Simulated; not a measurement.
PBE exchange is replaced step by step with exact exchange (0 % is PBE, 25 % PBE0; no dispersion term), basis def2-SVP. System: fac-Cr(formylacetonate)3 (C₁₂H₁₅CrO₆). Total charge 0; quartet. Geometry: PBE-D4/def2-SVP.

Geometry of the quartet:

```xyz
34

Cr   -0.510    0.387   -0.052
O    -1.829    0.358   -1.507
C    -1.547    0.323   -2.750
C    -0.273    0.272   -3.340
C     0.930    0.251   -2.593
C     2.262    0.178   -3.301
O     0.990    0.291   -1.316
H    -2.427    0.331   -3.436
H    -0.218    0.241   -4.437
H     2.878    1.056   -3.016
H     2.159    0.143   -4.401
H     2.812   -0.721   -2.954
O    -1.976    0.535    1.246
C    -2.598   -0.450    1.765
C    -2.365   -1.819    1.554
C    -1.359   -2.312    0.687
C    -1.164   -3.801    0.519
O    -0.568   -1.575    0.002
H    -3.421   -0.175    2.466
H    -2.999   -2.536    2.093
H    -1.318   -4.073   -0.546
H    -1.849   -4.394    1.151
H    -0.114   -4.061    0.765
O    -0.450    2.346   -0.177
C     0.236    3.107    0.582
C     1.095    2.730    1.627
C     1.321    1.382    1.999
C     2.270    1.055    3.129
O     0.768    0.373    1.439
H     0.129    4.200    0.380
H     1.614    3.526    2.178
H     1.723    0.497    3.917
H     2.732    1.956    3.572
H     3.065    0.378    2.754
```

HOMO and LUMO are taken over both spins.

| exact exchange (%) | HOMO (eV) | LUMO (eV) | gap (eV) | ⟨S²⟩ |
| --- | --- | --- | --- | --- |
| 0 | -4.66 | -2.89 | 1.77 | 3.775 |
| 5 | -5.08 | -2.66 | 2.42 | 3.775 |
| 10 | -5.46 | -2.44 | 3.03 | 3.775 |
| 15 | -5.81 | -2.23 | 3.58 | 3.775 |
| 25 | -6.40 | -1.82 | 4.58 | 3.773 |
| 35 | -6.92 | -1.42 | 5.50 | 3.772 |
| 50 | -7.66 | -0.82 | 6.84 | 3.769 |

Cost: 7 timed runs behind this (inputs of 34 atoms) needed 4.3 to 6.5 s of wall time each (median 5.5 s), on one NVIDIA H100 GPU, with 2 threads of AMD EPYC 7R13. Of these: PBE-D4/def2-SVP single point, 4.3 s. Launch command: `dft run in.yaml --threads 2 --pin off --events-out ev --progress --plain --max-ram 22528MiB --backend cuda --devices 0, --max-vram 18GiB`. The hosts and some GPUs were shared, and the program was a development build.
